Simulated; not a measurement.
One start relaxed at several levels (unnamed code in def2-TZVP with def2 ECPs; correlated levels with the program's default frozen cores; r2SCANh unrestricted, CAM-B3LYP unrestricted, MP2 restricted, CCSD(T) restricted): [PbCl]+, multiplicity 1.

```xyz
2

Pb    -0.6865    -0.7089    -0.6642
Cl     0.6865     0.7089     0.6642
```
Charge +1, spin multiplicity 1.

MP2 started from a stationary point reached with r2SCANh/def2-TZVP with def2 ECPs; CCSD(T) started from a stationary point reached with r2SCANh/def2-TZVP with def2 ECPs. Bonds are judged by distance (1.2 times the sum of covalent radii, 1.32 for bridging hydrogen, 1.5 where pieces are held stiffly; atoms across a flat four-ring of two O, N, S or halogen bridges, and doubly bridged s-block atoms, are not joined).

```csv
level,first stationary point,lowering from it (kcal/mol),final structure,point group,Cl–Pb bonds (Å),lowest mode (cm⁻¹),"rough cost (core-s, shared machine)"
r2SCANh,minimum,0.0,same bonds,C∞v,2.350,387,30
CAM-B3LYP,minimum,0.0,same bonds,C∞v,2.350,389,30
MP2,minimum,0.0,same bonds,C∞v,2.348,396,30 (from a pre-relaxed start)
CCSD(T),minimum,0.0,same bonds,C∞v,2.359,388,200 (from a pre-relaxed start)
```

No other multiplicity that converged ends lower. Spin–orbit coupling is left out, which matters for heavy atoms.
r2SCANh, CAM-B3LYP: At the end point <S²> = 0.00.
CCSD(T): Frozen orbitals beyond the core potentials: 9.
